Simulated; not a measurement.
`CC(F)[TeH]` + HI → `CC(F)I` + H₂Te  (substitution at a C–Te bond)

Computed with an electronic-structure code on PBE0-D4/def2-TZVP structures; ΔE is electronic, products minus reactants. CCSD(T)/CBS is the MP2 limit (def2-TZVPP, def2-QZVPP) plus CCSD(T) − MP2 in def2-TZVPP, frozen cores. Functionals use def2-TZVPP. Elements past krypton have def2 core potentials. For I, Te outer-core shells are correlated without core-valence functions, which leaves a few kJ/mol of doubt a bond.

```tsv
level	ΔE (kJ/mol)	difference from CCSD(T)/CBS
LDA (SPW92)	-5.8	-4.0
PBE-D4	-4.4	-2.6
revPBE-D4	-3.2	-1.4
BHLYP-D4	-2.5	-0.7
revPBE	-5.7	-3.9
PBE0	-4.8	-3.0
r2SCAN0	-5.1	-3.3
CAM-B3LYP	-3.3	-1.5
LC-ωPBE	-1.9	-0.1
RPA@PBE/def2-TZVPP	-0.7	1.1
MP2/def2-SVP	-3.0	-1.2
CCSD(T)/def2-SVP	-2.2	-0.4
SCS-MP2/def2-TZVPP	-2.1	-0.3
CCSD/def2-TZVPP	-1.2	0.6
HF/def2-QZVPP	-4.7	-2.9
SCS-MP2/def2-QZVPP	-2.2	-0.4
CCSD(T)/CBS	-1.8	0
```

Largest T1 diagnostic among the species: 0.011.

Leaving LDA and LC-ωPBE aside and taking each functional with its dispersion term where it has one, the values, not all of them listed here, spread over 3.2 kJ/mol, from r2SCAN-D4 to CAM-B3LYP-D4.

CCSD(T)/CBS has its own doubt, a few kJ/mol and more with outer-core shells, so smaller differences from it don't rank the levels.

Wall-clock times of runs on species here (2 to 9 atoms): revPBE-D4/def2-TZVPP single point (4 runs), 0.3 to 2.5 s each; PBE0-D4/def2-TZVP vibrational analysis (4 runs), 1.5 s to 2.4 min each. They ran on 2 to 4 threads of virtual AMD Turin (where recorded). Some hosts were shared with other jobs. The program was a development build.
